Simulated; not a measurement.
The ruthenium ion Ru3+, configuration [Kr] 4d5 (the NIST ground configuration).

All-electron calculation, scalar-relativistic Kohn-Sham, PBE, spin-unpolarised, spherical densities, finite nucleus; Fermi nuclear charge, rms radius 4.4809 fm. Program: a radial shooting solver on a logarithmic mesh with Libxc functionals.

Energy parts (hartree):
part                        energy
total                  -4528.61594
kinetic                 4683.00391
electron-nucleus      -10871.82713
Hartree                 1792.51874
exchange-correlation    -132.31147

Orbitals (lengths in bohr, moments of r in powers of bohr):
orbital,occ.,eigenvalue (hartree),<1/r>
1s,2,-807.4674,45.87
2s,2,-117.2233,10.37
2p,6,-105.1246,10.06
3s,2,-21.71804,3.595
3p,6,-17.74161,3.423
3d,10,-11.34432,3.195
4s,2,-4.08185,1.355
4p,6,-2.96657,1.216
4d,5,-1.37267,0.9181
5s,0,-1.05638,0.5119
5p,0,-0.80955,0.4379

The highest occupied level is 4d at -37.352 eV. The density falls to 0.001 e/bohr^3 at r = 3.23 bohr. The electron density at the nucleus is 1.125e+05 e/bohr^3 (large components only). Summed over all electrons, <r^2> = 26.35 bohr^2, which gives a Langevin (diamagnetic) susceptibility term of -20.9 x 10^-6 cm^3/mol. For comparison, the ionisation energy in NIST's Atomic Spectra Database is 45 eV (theoretical). In exact Kohn-Sham theory the highest level is minus the ionisation energy, but local and semilocal functionals leave it too shallow, through self-interaction and a potential that decays too fast; potentials with the right tail come closer.

Beside tabulated values, note that spin-unpolarised runs miss the spin-polarisation part of the exchange energy of open shells.

Cost: the run behind this needed 0.11 s of wall time on one thread (processor not recorded).
